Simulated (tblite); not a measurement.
Compound: C4H12N2O2Si.
SMILES with atom numbers: `[CH3:1][CH2:2][NH:3][C:4](=[O:5])[Si@H:6]([NH2:7])[O:8][CH3:9]` (hydrogens: H10, H11, H12 on C1; H13, H14 on C2; H15 on N3; H16 on Si6; H17, H18 on N7; H19, H20, H21 on C9)

Computed with GFN2-xTB (tblite), gas phase: L-BFGS steps from a force-field or distance-geometry start until the largest atomic force falls under 0.01 eV/Å.

The end geometry, which sets the zero of energy:
```
atom  x, y, z in Å
C1     -3.2537   -0.5617   -0.9325
C2     -2.5656    0.4238    0.0056
N3     -1.1340    0.2267    0.0323
C4     -0.4418   -0.1202    1.1334
O5     -0.9735   -0.2761    2.2228
Si6     1.4371   -0.3614    0.9536
N7      2.1476    0.7910    2.0220
O8      1.7412   -0.0058   -0.6070
C9      2.9969    0.0543   -1.2159
H10    -2.8950   -0.4342   -1.9520
H11    -3.0517   -1.5826   -0.6184
H12    -4.3281   -0.3981   -0.9199
H13    -2.9105    0.2798    1.0321
H14    -2.7884    1.4517   -0.3035
H15    -0.6239    0.3283   -0.8301
H16     1.8256   -1.7544    1.2183
H17     1.6816    0.9312    2.9047
H18     3.1469    0.8079    2.1599
H19     3.5873    0.8705   -0.7948
H20     2.8507    0.2275   -2.2826
H21     3.5424   -0.8812   -1.0738
```

**Question.** These geometries come from the run, each turned onto the end geometry. Order them by energy, lowest first.
A.
```
atom  x, y, z in Å
C1     -3.2264   -0.4092   -1.0658
C2     -2.5882    0.3002    0.1213
N3     -1.1484    0.1688    0.1110
C4     -0.4259   -0.1826    1.1900
O5     -0.9377   -0.4038    2.2787
Si6     1.4603   -0.3370    0.9953
N7      2.1143    0.9580    1.9331
O8      1.7415   -0.1253   -0.5960
C9      2.9873   -0.0843   -1.2281
H10    -2.9375    0.0664   -2.0011
H11    -2.9167   -1.4506   -1.0964
H12    -4.3093   -0.3725   -0.9829
H13    -2.9222   -0.1391    1.0646
H14    -2.8659    1.3614    0.1174
H15    -0.6572    0.3616   -0.7458
H16     1.9166   -1.6734    1.3937
H17     1.6495    1.1638    2.8041
H18     3.1109    1.0277    2.0679
H19     3.5116    0.8397   -0.9759
H20     2.8253   -0.1232   -2.3063
H21     3.6093   -0.9295   -0.9246
```
B.
```
atom  x, y, z in Å
C1     -3.3920   -0.3795   -0.6522
C2     -2.6718    0.5255    0.3481
N3     -1.2251    0.4257    0.2115
C4     -0.5248   -0.7110    0.4663
O5     -1.0666   -1.7561    0.7872
Si6     1.3938   -0.5041    0.5316
N7      1.7659    0.9682    1.3553
O8      2.1798   -0.3737   -0.8978
C9      3.5749   -0.2174   -0.8310
H10    -3.3297    0.0036   -1.6698
H11    -2.9227   -1.3591   -0.6170
H12    -4.4405   -0.4827   -0.3831
H13    -2.9547    0.2232    1.3663
H14    -2.9460    1.5729    0.1999
H15    -0.7129    1.2835    0.0559
H16     1.9558   -1.6614    1.2386
H17     1.3719    1.2363    2.2383
H18     2.1180    1.7588    0.8407
H19     3.8448    0.6767   -0.2646
H20     3.9457   -0.1426   -1.8481
H21     4.0272   -1.0698   -0.3218
```
C.
```
atom  x, y, z in Å
C1     -3.4000   -0.3572   -0.7130
C2     -2.6353    0.4526    0.3249
N3     -1.1952    0.4077    0.1521
C4     -0.4631   -0.6747    0.4951
O5     -0.9851   -1.7325    0.8087
Si6     1.4214   -0.4266    0.6916
N7      1.5979    1.1445    1.4152
O8      2.1192   -0.4083   -0.7769
C9      3.4951   -0.2400   -0.9737
H10    -3.2088    0.0174   -1.7133
H11    -3.0883   -1.3938   -0.6585
H12    -4.4658   -0.3062   -0.5073
H13    -2.8655    0.0385    1.3109
H14    -2.9471    1.4959    0.3003
H15    -0.7018    1.2480   -0.1056
H16     1.9814   -1.5186    1.5034
H17     1.2919    1.2362    2.3717
H18     2.4780    1.6270    1.3092
H19     3.8417    0.6666   -0.4706
H20     3.6795   -0.1661   -2.0458
H21     4.0409   -1.0935   -0.5644
```
D.
```
atom  x, y, z in Å
C1     -3.1397   -0.2833   -1.1332
C2     -2.5883    0.2413    0.1860
N3     -1.1453    0.1611    0.2165
C4     -0.4377   -0.3389    1.2466
O5     -0.9681   -0.7417    2.2712
Si6     1.4576   -0.3603    1.0541
N7      2.0442    1.0787    1.8130
O8      1.6911   -0.2702   -0.5561
C9      2.9189   -0.1770   -1.2162
H10    -2.7353    0.2912   -1.9651
H11    -2.8710   -1.3276   -1.2724
H12    -4.2230   -0.1960   -1.1457
H13    -2.9478   -0.3537    1.0292
H14    -2.9073    1.2807    0.3358
H15    -0.6401    0.4760   -0.5960
H16     2.0302   -1.6034    1.5832
H17     1.6994    1.2964    2.7343
H18     3.0279    1.2986    1.7633
H19     3.3785    0.7970   -1.0336
H20     2.7415   -0.2969   -2.2855
H21     3.6052   -0.9550   -0.8753
```
E.
```
atom  x, y, z in Å
C1     -3.1412   -0.2704   -1.0041
C2     -2.5501    0.3483    0.2623
N3     -1.1069    0.2816    0.2761
C4     -0.4252   -0.5396    1.0968
O5     -0.9749   -1.2176    1.9509
Si6     1.4663   -0.4162    0.9581
N7      1.7743    1.1324    1.6667
O8      1.7963   -0.3495   -0.6358
C9      3.0622   -0.2405   -1.2154
H10    -2.8069    0.2694   -1.8890
H11    -2.8496   -1.3153   -1.1004
H12    -4.2251   -0.2110   -0.9661
H13    -2.8679   -0.2130    1.1456
H14    -2.8859    1.3882    0.3711
H15    -0.5850    0.7426   -0.4530
H16     2.1538   -1.5651    1.5560
H17     1.2466    1.3855    2.4873
H18     2.7296    1.4407    1.7715
H19     3.5105    0.7208   -0.9594
H20     2.9466   -0.3165   -2.2960
H21     3.7237   -1.0377   -0.8692
```

**Answer.** A (0.011 eV), D (0.023 eV), E (0.069 eV), C (0.214 eV), B (0.409 eV).

In the order of the answer:

| step | E above end (eV) | largest force (eV/Å) | rms force component (eV/Å) | rms distance from end (Å) | rms bond change (Å) | bond most changed (Å) |
| --- | --- | --- | --- | --- | --- | --- |
| 160 | 0.011 | 0.06 | 0.016 | 0.262 | 0.001 | Si6–H16 -0.003 |
| 125 | 0.023 | 0.02 | 0.007 | 0.443 | 0.001 | Si6–N7 +0.005 |
| 80 | 0.069 | 0.13 | 0.047 | 0.531 | 0.002 | Si6–N7 +0.006 |
| 35 | 0.214 | 0.12 | 0.047 | 0.799 | 0.005 | Si6–N7 +0.014 |
| 11 | 0.409 | 0.30 | 0.089 | 0.907 | 0.008 | C4–Si6 +0.028 |

What follows is the cost of the whole relaxation. The run took 5.7 s of wall time on an Intel Xeon at 2.50 GHz with one thread, no GPU, shared host.
